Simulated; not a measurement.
The numbers below are computed, except where a source is named.
Problem. Species: Es2+. Configuration: [Rn] 5f11. Level of theory: Dirac Kohn-Sham, LDA (Slater exchange, Perdew-Wang correlation), spin-unpolarised, spherical densities, point nucleus; open shells fill j = l - 1/2 first (a radial shooting solver on a logarithmic mesh with Libxc functionals). Some entries of the table are withheld. Estimate them.

orbital  occ.  eigenvalue (eV)  <r> (bohr)  <r^2> (bohr^2)
1s1/2       2              (1)     0.01217       0.0002106
2s1/2       2        -26699.56     0.05023        0.003066
2p1/2       2        -25797.09     0.04025        0.002077
2p3/2       4        -20245.16     0.05149        0.003235
3s1/2       2        -6902.144      0.1314         0.01993
3p1/2       2        -6493.673         (2)         0.01777
3p3/2       4        -5189.809         (3)         0.02381
3d3/2       4        -4565.351      0.1228         0.01769
3d5/2       6        -4313.164      0.1285         0.01927
4s1/2       2        -1839.766      0.2837         0.09105
4p1/2       2        -1652.351      0.2809             (4)
4p3/2       4        -1299.759      0.3196             (5)
4d3/2       4        -1008.663      0.3134          0.1132
4d5/2       6        -945.8277      0.3245          0.1211
4f5/2       6        -561.8484      0.3077          0.1101
4f7/2       8        -544.5056      0.3130          0.1138
5s1/2       2        -431.7871      0.5776          0.3733
5p1/2       2        -355.0835      0.5958          0.3990
5p3/2       4        -264.0500      0.6776          0.5158
5d3/2       4        -153.1742      0.7429          0.6273
5d5/2       6        -139.7233      0.7712          0.6760
6s1/2       2         -72.6426       1.278           1.829
6p1/2       2              (6)       1.427           2.295
6p3/2       4              (7)       1.701           3.263
5f5/2       6         -19.9505       1.129           1.576
5f7/2       5         -18.1585       1.172           1.710

Solution. 
(1) 1s1/2 eigenvalue (eV): -138885.7
(2) 3p1/2 <r> (bohr): 0.1229
(3) 3p3/2 <r> (bohr): 0.1430
(4) 4p1/2 <r^2> (bohr^2): 0.09001
(5) 4p3/2 <r^2> (bohr^2): 0.1160
(6) 6p1/2 eigenvalue (eV): -50.0776
(7) 6p3/2 eigenvalue (eV): -36.1531

The run behind this took 0.31 s (wall time) on one thread of Intel Xeon Platinum 8259CL. The host was shared, so the time is rough.
